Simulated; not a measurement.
Cm83+, 13 electrons, occupied as [Ne] 3s2 3p1 (the NIST ground configuration). All-electron calculation, Dirac Kohn-Sham, PBE, spin-unpolarised, spherical densities, point nucleus; open shells are shared between the two j in proportion to 2j + 1. Program: a radial shooting solver on a logarithmic mesh with Libxc functionals.

Unscreened Slater integrals over Kohn-Sham orbitals (eV). Large and small components are both included.

integral          value
F0(3p3/2,3p3/2)  181.50
F2(3p3/2,3p3/2)  89.152
F0(3p3/2,3p1/2)  192.16
G2(3p3/2,3p1/2)  86.907
F0(3p3/2,3s1/2)  185.55
G1(3p3/2,3s1/2)  118.14
F0(3p3/2,2p3/2)  240.12
F2(3p3/2,2p3/2)  65.013
G0(3p3/2,2p3/2)  26.553
G2(3p3/2,2p3/2)  29.082
F0(3p1/2,3p1/2)  206.13
F0(3p1/2,3s1/2)  197.34
G1(3p1/2,3s1/2)  118.44
F0(3p1/2,2p3/2)  265.91
G2(3p1/2,2p3/2)  30.282
F0(3s1/2,3s1/2)  190.53
F0(3s1/2,2p3/2)  246.94
G1(3s1/2,2p3/2)  26.164
F0(2p3/2,2p3/2)  472.36
F2(2p3/2,2p3/2)  224.26

Cost: the calculation behind this took 0.04 s (wall time) on one thread (processor not recorded).
